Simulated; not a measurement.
Results of a calculation; reference values are marked as such.
Coulomb parameter of the 5f shell of the berkelium ion Bk2+ in the model configuration [Rn] 5f8 6d1, as a second difference U = [E(n + 0.5) + E(n - 0.5) - 2 E(n)] / (0.5)^2 with all orbitals relaxed. "Bare": the charge of the atom changes with n. "Screened": the 6d shell takes up the change at fixed total charge, which measures U(5f,5f) + U(6d,6d) - 2 U(5f,6d). Code: a radial shooting solver on a logarithmic mesh with Libxc functionals. Model: Dirac Kohn-Sham, PBE, spin-unpolarised, spherical densities, point nucleus; open shells are shared between the two j in proportion to 2j + 1. Estimate both.

Answer. U(bare) = 13.564 eV, U(screened by 6d) = 2.706 eV.

Run times: 5 timed runs behind this took 0.24 to 0.3 s of wall time each (median 0.24 s), on one thread (processor not recorded).
